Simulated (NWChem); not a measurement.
AlH$_{5}$O$_{3}$; SMILES of its parts O.[OH][AlH][OH]

```xyz
9

Al     0.2228    -0.0585    -0.4492
H      0.4768    -0.2638    -2.0027
O     -0.1376    -1.4354     0.5460
H      0.2277    -2.3148     0.4545
O      0.8999     1.3262     0.3514
H      1.7568     1.7184     0.1872
O     -1.5617     0.6517     0.0330
H     -1.2581     1.4129     0.5600
H     -1.8142    -0.0448     0.6654
```
Atoms are numbered in this order, from 1.

All runs use the structure optimised with PBE0/def2-SVP.

 Unshifted, non-relativistic core excitations; the lowest 4 roots alone, so stronger bands may lie above.

Q: List the first Al K-edge excitations from PBE/6-311G** (spherical d), restricted-window TDA (NWChem).

A: 
```json
[
 {"state": "S1", "energy (eV)": "1505.3", "dipole oscillator strength": "0.0000", "leading excitation (squared amplitude)": "1s of atom 1 or its equivalents → LUMO (1.00)"},
 {"state": "S2", "energy (eV)": "1505.8", "dipole oscillator strength": "0.0009", "leading excitation (squared amplitude)": "1s of atom 1 or its equivalents → LUMO+1 (1.00)"},
 {"state": "S3", "energy (eV)": "1506.1", "dipole oscillator strength": "0.0004", "leading excitation (squared amplitude)": "1s of atom 1 or its equivalents → LUMO+2 (1.00)"},
 {"state": "S4", "energy (eV)": "1507.5", "dipole oscillator strength": "0.0006", "leading excitation (squared amplitude)": "1s of atom 1 or its equivalents → LUMO+3 (1.00)"}
]
```
